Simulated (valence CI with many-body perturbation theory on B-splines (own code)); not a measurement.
## Og⁹⁶⁺: one-electron terms

Calculated by valence CI with perturbative core correlation (CI+MBPT): four valence electrons over a frozen Dirac-Fock core [Ar], radial functions for each j: 9 s, 9 p, 10 d, 8 f, 5 g, 3 h, 1 i, with the one-electron correlation potential Σ1 (screened to all orders), the two-electron term Σ2, the three-electron term Σ3, Breit, model QED; selected single and double excitations, second order for the rest (own B-spline code, finite nucleus).

No measured spectrum was set against this ion. As an estimate, large intervals hold to a few tenths of a per cent, small ones and those within an open d or f shell to about a per cent. The list stops below the first excitations out of the core. Only levels of the ground parity were solved; by the run's estimate the other parity begins above the list, which can be wrong where configurations are misplaced. The start configuration was taken from a lighter ion of the sequence.

These are the spectroscopic orbitals of the CI (the correlating ones are not listed), shaped by the core and the other valence electrons. h is the expectation value of the core's Dirac-Fock operator, without the valence repulsion; Σ1 is computed up to l = 3 at one energy for each symmetry, that of its lowest orbital but kept below the first core excitation, so for empty shells it is not the orbital's own correlation shift; Breit and QED include the response of the core.

| Orbital | h (hartree) | Σ1 (cm⁻¹) | Breit (cm⁻¹) | QED (cm⁻¹) | ⟨r⟩ (bohr) |
| --- | --- | --- | --- | --- | --- |
| 4s1/2 | -410.93 | -11634 | 123858 | 85367 | 0.1844 |
| 5s1/2 | -249.2 | -4215 | 56725 | 40903 | 0.3051 |
| 6s1/2 | -166.93 | -2073 | 30136 | 22505 | 0.4570 |
| 4p1/2 | -404.74 | -14052 | 195738 | 24809 | 0.1776 |
| 5p1/2 | -246.17 | -5241 | 91909 | 11912 | 0.2993 |
| 6p1/2 | -165.24 | -2629 | 47975 | 6563 | 0.4522 |
| 4p3/2 | -347.57 | -9601 | 69688 | 23784 | 0.2095 |
| 5p3/2 | -218.31 | -3882 | 34899 | 12093 | 0.3394 |
| 6p3/2 | -149.64 | -2009 | 24274 | 6899 | 0.5008 |
| 3d3/2 | -618.71 | -26300 | 181789 | -4796 | 0.09151 |
| 4d3/2 | -339.24 | -13162 | 70063 | -118 | 0.1938 |
| 5d3/2 | -214.26 | -5313 | 35142 | 219 | 0.3261 |
| 3d5/2 | -593.95 | -16712 | 97278 | 5246 | 0.09747 |
| 4d5/2 | -329.19 | -10889 | 39053 | 3406 | 0.2011 |
| 5d5/2 | -209.18 | -4237 | 19695 | 1939 | 0.3351 |
| 4f5/2 | -322.51 | -29873 | 15454 | -2726 | 0.1748 |
| 5f5/2 | -206.07 | -11409 | 7017 | -1291 | 0.3104 |
| 4f7/2 | -318.57 | -18596 | 4806 | -394 | 0.1784 |
| 5f7/2 | -203.99 | -7253 | 2523 | -103 | 0.3145 |
| 5g7/2 | -202.28 |  | 1467 | -504 | 0.2773 |
| 5g9/2 | -201.19 |  | 240 | 118 | 0.2798 |

Among the shells of the start configuration 3d4, Σ1 is largest in size for 3d3/2, where it is 0.019 % of h.

Lowest root of each symmetry, sizes in configuration state functions:

```json
{"J": "0", "Parity": "even", "Roots": "1", "Reference": "19", "Variational": "1696", "Second order": "9699", "Change by selected CI (cm⁻¹)": "-20589", "Change by second order (cm⁻¹)": "-3"}
```

The run behind this needed 19 s of wall time on one thread of Intel Xeon Platinum 8488C (Sapphire Rapids). The host was shared with other jobs, which can slow a run.
